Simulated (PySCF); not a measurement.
Isomers of C4H11NO2Si2.

All values: PBE0/pcSseg-1 (PySCF) at GFN2-xTB geometries, gas phase, one conformer each.

Question: Rank by HOMO–LUMO gap, highest first.
A. `[NH2:1][C:2](=[O:3])[Si@@H:4]1[CH2:5][C@H:6]([CH2:7][SiH3:8])[O:9]1` with H–N1–C2–O3 -5° and -171°, N1–C2–Si4–C5 75°, C5–C6–C7–Si8 71°
B. `[CH3:1][SiH2:2][O:3][SiH2:4]/[N:5]=[C:6](\[CH3:7])[CH:8]=[O:9]` with C1–Si2–O3–Si4 130°, Si2–O3–Si4–N5 28°, O3–Si4–N5–C6 138°, N5–C6–C8–O9 -178°
C. `[CH3:1]/[C:2]([CH2:3][CH:4]=[O:5])=[N:6]\[SiH2:7][O:8][SiH3:9]` with C1–C2–C3–C4 -82°, C2–C3–C4–O5 89°, C2–N6–Si7–O8 146°, N6–Si7–O8–Si9 38°
D. `[CH2:1]=[C:2]([SiH2:3][NH2:4])[C:5](=[O:6])[CH2:7][O:8][SiH3:9]` with C1–C2–Si3–N4 -55°, C2–Si3–N4–H 174° and -50°, C1–C2–C5–O6 -57°, C2–C5–C7–O8 -9°, C5–C7–O8–Si9 -167°
E. `[O:1]=[C:2]([OH:3])/[CH:4]=[CH:5]/[CH2:6][N:7]([SiH3:8])[SiH3:9]` with O1–C2–O3–H 0°, O1–C2–C4–C5 -2°, C4–C5–C6–N7 -123°, C5–C6–N7–Si8 -87°
F. `[CH2:1]=[C:2]([CH:3]=[O:4])[Si@@H:5]([OH:6])[SiH2:7][NH:8][CH3:9]` with C1–C2–C3–O4 180°, C1–C2–Si5–O6 -158°, C2–Si5–O6–H -30°, C2–Si5–Si7–N8 162°, Si5–Si7–N8–C9 53°

Answer: A (6.22 eV), D (5.91 eV), E (5.78 eV), C (5.63 eV), B (4.76 eV), F (4.41 eV).

Question: Rank by the highest IAO charge on any atom, lowest value first.
A. `[CH3:1][SiH2:2][O:3][SiH2:4]/[N:5]=[C:6](\[CH3:7])[CH:8]=[O:9]` with C1–Si2–O3–Si4 130°, Si2–O3–Si4–N5 28°, O3–Si4–N5–C6 138°, N5–C6–C8–O9 -178°
B. `[CH2:1]=[C:2]([CH:3]=[O:4])[Si@@H:5]([OH:6])[SiH2:7][NH:8][CH3:9]` with C1–C2–C3–O4 180°, C1–C2–Si5–O6 -158°, C2–Si5–O6–H -30°, C2–Si5–Si7–N8 162°, Si5–Si7–N8–C9 53°
C. `[CH2:1]=[C:2]([SiH2:3][NH2:4])[C:5](=[O:6])[CH2:7][O:8][SiH3:9]` with C1–C2–Si3–N4 -55°, C2–Si3–N4–H 174° and -50°, C1–C2–C5–O6 -57°, C2–C5–C7–O8 -9°, C5–C7–O8–Si9 -167°
D. `[NH2:1][C:2](=[O:3])[Si@@H:4]1[CH2:5][C@H:6]([CH2:7][SiH3:8])[O:9]1` with H–N1–C2–O3 -5° and -171°, N1–C2–Si4–C5 75°, C5–C6–C7–Si8 71°
E. `[O:1]=[C:2]([OH:3])/[CH:4]=[CH:5]/[CH2:6][N:7]([SiH3:8])[SiH3:9]` with O1–C2–O3–H 0°, O1–C2–C4–C5 -2°, C4–C5–C6–N7 -123°, C5–C6–N7–Si8 -87°

Answer: E (+0.734 e), B (+0.857 e), C (+0.899 e), D (+1.077 e), A (+1.116 e).

Question: Rank by the lowest Hirshfeld charge on any atom, lowest value first.
A. `[CH3:1]/[C:2]([CH2:3][CH:4]=[O:5])=[N:6]\[SiH2:7][O:8][SiH3:9]` with C1–C2–C3–C4 -82°, C2–C3–C4–O5 89°, C2–N6–Si7–O8 146°, N6–Si7–O8–Si9 38°
B. `[CH2:1]=[C:2]([CH:3]=[O:4])[Si@@H:5]([OH:6])[SiH2:7][NH:8][CH3:9]` with C1–C2–C3–O4 180°, C1–C2–Si5–O6 -158°, C2–Si5–O6–H -30°, C2–Si5–Si7–N8 162°, Si5–Si7–N8–C9 53°
C. `[O:1]=[C:2]([OH:3])/[CH:4]=[CH:5]/[CH2:6][N:7]([SiH3:8])[SiH3:9]` with O1–C2–O3–H 0°, O1–C2–C4–C5 -2°, C4–C5–C6–N7 -123°, C5–C6–N7–Si8 -87°
D. `[NH2:1][C:2](=[O:3])[Si@@H:4]1[CH2:5][C@H:6]([CH2:7][SiH3:8])[O:9]1` with H–N1–C2–O3 -5° and -171°, N1–C2–Si4–C5 75°, C5–C6–C7–Si8 71°

Answer: B (-0.316 e), A (-0.305 e), D (-0.295 e), C (-0.278 e).

All values together:

```csv
SMILES,μ (D),HOMO (eV),LUMO (eV),lowest IAO charge (e),highest IAO charge (e),lowest Hirshfeld charge (e),highest Hirshfeld charge (e)
C[SiH2]O[SiH2]/N=C(\C)C=O,1.84,-7.20,-2.44,-0.887 (O),+1.116 (Si),-0.303 (O),+0.426 (Si)
C/C(CC=O)=N\[SiH2]O[SiH3],1.64,-7.11,-1.47,-0.892 (O),+1.111 (Si),-0.305 (O),+0.419 (Si)
O=C(O)/C=C/CN([SiH3])[SiH3],1.55,-7.23,-1.46,-0.765 (N),+0.734 (Si),-0.278 (O),+0.349 (Si)
C=C(C=O)[Si@@H](O)[SiH2]NC,2.78,-6.58,-2.17,-0.808 (O),+0.857 (Si),-0.316 (O),+0.325 (Si)
NC(=O)[Si@@H]1C[C@H](C[SiH3])O1,3.07,-7.00,-0.78,-0.691 (O),+1.077 (Si),-0.295 (O),+0.432 (Si)
C=C([SiH2]N)C(=O)CO[SiH3],3.79,-7.14,-1.23,-0.835 (N),+0.899 (Si),-0.316 (N),+0.393 (Si)
```

Conformers: `[CH3:1][SiH2:2][O:3][SiH2:4]/[N:5]=[C:6](\[CH3:7])[CH:8]=[O:9]` with C1–Si2–O3–Si4 130°, Si2–O3–Si4–N5 28°, O3–Si4–N5–C6 138°, N5–C6–C8–O9 -178°; `[CH3:1]/[C:2]([CH2:3][CH:4]=[O:5])=[N:6]\[SiH2:7][O:8][SiH3:9]` with C1–C2–C3–C4 -82°, C2–C3–C4–O5 89°, C2–N6–Si7–O8 146°, N6–Si7–O8–Si9 38°; `[O:1]=[C:2]([OH:3])/[CH:4]=[CH:5]/[CH2:6][N:7]([SiH3:8])[SiH3:9]` with O1–C2–O3–H 0°, O1–C2–C4–C5 -2°, C4–C5–C6–N7 -123°, C5–C6–N7–Si8 -87°; `[CH2:1]=[C:2]([CH:3]=[O:4])[Si@@H:5]([OH:6])[SiH2:7][NH:8][CH3:9]` with C1–C2–C3–O4 180°, C1–C2–Si5–O6 -158°, C2–Si5–O6–H -30°, C2–Si5–Si7–N8 162°, Si5–Si7–N8–C9 53°; `[NH2:1][C:2](=[O:3])[Si@@H:4]1[CH2:5][C@H:6]([CH2:7][SiH3:8])[O:9]1` with H–N1–C2–O3 -5° and -171°, N1–C2–Si4–C5 75°, C5–C6–C7–Si8 71°; `[CH2:1]=[C:2]([SiH2:3][NH2:4])[C:5](=[O:6])[CH2:7][O:8][SiH3:9]` with C1–C2–Si3–N4 -55°, C2–Si3–N4–H 174° and -50°, C1–C2–C5–O6 -57°, C2–C5–C7–O8 -9°, C5–C7–O8–Si9 -167°.

Timing: 6 timed runs behind this (PBE0/pcSseg-1 NMR shielding; inputs of 20 atoms) took 54 s to 3.1 min of wall time each (median 86 s), on one thread of various Arm Neoverse and Intel Xeon processors. The hosts were shared, so the times are rough.
